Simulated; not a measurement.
Values are calculated unless marked as measured or tabulated.
All-electron atom: Th30+ in [Xe] 4f4 6s2 (not the ground configuration).

Code: a radial shooting solver on a logarithmic mesh with Libxc functionals. Model: Dirac Kohn-Sham, PBE, spin-unpolarised, spherical densities, point nucleus; open shells fill j = l - 1/2 first.

Energy parts (Ry):
part                        energy
total                  -52008.8873
kinetic                 63389.3867
electron-nucleus      -129121.9103
Hartree                 14545.1775
exchange-correlation     -821.5412

Orbitals (lengths in bohr, moments of r in powers of bohr; r(max) is where P^2 peaks; r(90%) holds 90 % of the orbital's charge):
| orbital | occ. | eigenvalue (Ry) | <r^2> | r(90%) | r(max) | <r> |
|---|---|---|---|---|---|---|
| 1s1/2 | 2 | -8153.023 | 0.0002780 | 0.0260 | 0.008435 | 0.01409 |
| 2s1/2 | 2 | -1578.190 | 0.004116 | 0.0923 | 0.05017 | 0.05844 |
| 2p1/2 | 2 | -1523.063 | 0.002852 | 0.0802 | 0.03602 | 0.04748 |
| 2p3/2 | 4 | -1270.889 | 0.004021 | 0.0934 | 0.04471 | 0.05744 |
| 3s1/2 | 2 | -458.0989 | 0.02646 | 0.224 | 0.1414 | 0.1516 |
| 3p1/2 | 2 | -433.3638 | 0.02384 | 0.216 | 0.1311 | 0.1427 |
| 3p3/2 | 4 | -375.2068 | 0.02986 | 0.240 | 0.1483 | 0.1603 |
| 3d3/2 | 4 | -336.1388 | 0.02247 | 0.215 | 0.1143 | 0.1385 |
| 3d5/2 | 6 | -324.2249 | 0.02407 | 0.222 | 0.1189 | 0.1437 |
| 4s1/2 | 2 | -170.2085 | 0.1153 | 0.456 | 0.3092 | 0.3196 |
| 4p1/2 | 2 | -159.1836 | 0.1141 | 0.457 | 0.3047 | 0.3168 |
| 4p3/2 | 4 | -142.4668 | 0.1368 | 0.499 | 0.3352 | 0.3474 |
| 4d3/2 | 4 | -125.0637 | 0.1319 | 0.498 | 0.3206 | 0.3390 |
| 4d5/2 | 6 | -121.7936 | 0.1385 | 0.510 | 0.3290 | 0.3476 |
| 4f5/2 | 4 | -99.96345 | 0.1195 | 0.487 | 0.2725 | 0.3230 |
| 4f7/2 | 0 | -99.03122 | 0.1221 | 0.492 | 0.2759 | 0.3268 |
| 5s1/2 | 2 | -81.04668 | 0.3982 | 0.832 | 0.5952 | 0.5975 |
| 5p1/2 | 2 | -76.14626 | 0.4121 | 0.850 | 0.6031 | 0.6067 |
| 5p3/2 | 4 | -70.46261 | 0.4761 | 0.911 | 0.6519 | 0.6525 |
| 5d3/2 | 0 | -62.77311 | 0.5057 | 0.947 | 0.6661 | 0.6702 |
| 5d5/2 | 0 | -61.66884 | 0.5243 | 0.964 | 0.6794 | 0.6825 |
| 6s1/2 | 2 | -47.23562 | 1.082 | 1.35 | 1.021 | 0.9869 |
| 6p1/2 | 0 | -44.83453 | 1.136 | 1.39 | 1.045 | 1.010 |
| 6p3/2 | 0 | -42.30317 | 1.273 | 1.47 | 1.112 | 1.069 |

The highest occupied level is 6s1/2 at -642.67 eV. The configuration is held as typed, so some empty levels lie below it. The density falls to 0.001 e/bohr^3 at r = 1.85 bohr. Summed over all electrons, <r^2> = 9.017 bohr^2, which gives a Langevin (diamagnetic) susceptibility term of -7.14 x 10^-6 cm^3/mol.

Cost: the run behind this took 0.15 s on one thread (processor not recorded).
